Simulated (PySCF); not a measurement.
## Two-component Hartree-Fock for Np(80+) (neptunium, charge +80)

Start: [Ne] 3s2 3p1; 3p1/2 filled at m_j = +1/2. Calculated with PySCF 2.14 in an even-tempered Gaussian basis (17 s from 33 bohr⁻², ratio 2.4; 15 p from 43 bohr⁻², ratio 2.4; 4 d from 140 bohr⁻², ratio 2.6; 4 f from 210 bohr⁻², ratio 2.6): generalised Hartree-Fock with the X2C-1e Hamiltonian and a Gaussian nucleus; one run each with spin-orbit coupling (SO) switched off, then screened by Boettger's factors.

```csv
spinor shell,electrons,"ε, spin-free (eV)","ε, screened SO (eV)",weight of nominal j (screened SO),"rms radius, screened SO (bohr)"
1s1/2,2,-127338.9,-127249.7,1.000,0.0150
2s1/2,2,-30103.9,-30073.0,1.000,0.0600
2p1/2,2,-26284.9,-29346.5,1.000,0.0502
2p3/2,4,-26284.9,-25195.0,1.000,0.0595
3s1/2,2,-12176.4,-12166.4,1.000,0.145
3p1/2,1,-11118.2,-11946.5,1.000,0.136
```

```json
{"quantity": "E (hartree)", "spin-free": "-19872.46883", "screened SO": "-19973.44735"}
{"quantity": "M_J", "spin-free": "1/2", "screened SO": "1/2"}
{"quantity": "⟨J²⟩", "spin-free": "1.104", "screened SO": "0.750"}
{"quantity": "⟨L²⟩", "spin-free": "2.001", "screened SO": "2.076"}
{"quantity": "⟨S²⟩", "spin-free": "0.750", "screened SO": "0.826"}
```

Each row is a mean over spinors that exchange with the open shell spreads.

Breit and QED terms are absent; they matter most for the inner s and p1/2 levels.

Densities and radii are taken from the X2C orbitals without a picture-change correction, which distorts them close to the nucleus.

Without spin-orbit coupling the j labels of p, d and f shells carry no meaning; the spin-free column gives the mean over the occupied spinors of each nl shell, and its ⟨J²⟩ belongs to a mixture of degenerate components.
